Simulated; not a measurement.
The nuclear charge of the francium ion Fr+ is varied continuously with 86 electrons held in [Rn]. Method: scalar-relativistic Kohn-Sham, PBEsol, spin-unpolarised, spherical densities, finite nucleus; Fermi nuclear charge, rms radius 5.6951 fm; computed with a radial shooting solver on a logarithmic mesh with Libxc functionals. By the Hellmann-Feynman theorem dE/dZ = E(electron-nucleus)/Z, the electronic potential at the nucleus (averaged over a nucleus of fixed radius). The scalar-relativistic energy here is not variational (the density holds large components alone), so the two differ by a part that grows with Z.

| Z | E (hartree) | E(electron-nucleus)/Z (hartree) | HOMO | e(HOMO) (eV) | <r> HOMO (bohr) |
|---|---|---|---|---|---|
| 86.5 | -23890.0530 | -693.077 | 6p | -12.384 | 2.342 |
| 86.75 | -24065.6551 | -696.306 | 6p | -14.868 | 2.285 |
| 87 | -24242.0878 | -699.541 | 6p | -17.451 | 2.233 |
| 87.25 | -24419.3530 | -702.784 | 6p | -20.130 | 2.184 |
| 87.5 | -24597.4527 | -706.035 | 6p | -22.901 | 2.139 |
| 87.75 | -24776.3893 | -709.293 | 6p | -25.760 | 2.097 |
| 88 | -24956.1647 | -712.559 | 6p | -28.705 | 2.057 |

The central difference of E at Z = 87 is -707.396 hartree, to compare with the third column; the second derivative is -13.3 hartree.

Time and hardware: 7 timed runs behind this took 0.19 to 0.21 s of wall time each (median 0.2 s), on one thread (processor not recorded).
